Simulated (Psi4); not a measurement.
PbS, singlet, geometry from GFN2-xTB (such geometries of metal compounds can be far from the true shape) (core potentials on Pb).

Input for Psi4:
```
memory 2 GB

molecule {
0 1
Pb   -0.00000000   -0.00000000   -0.37651416
S     0.00000000    0.00000000    1.92963508
}

set {
  basis def2-svp
}

energy('pw6b95')
print_variables()
```

Estimate the nuclear repulsion energy that PW6B95/def2-SVP run with Psi4 returns for this input.

80.7712 Eh

Predict the number of basis functions from PW6B95/def2-SVP.

44

Estimate the total energy that PW6B95/def2-SVP returns for this input.

-591.3891 Eh
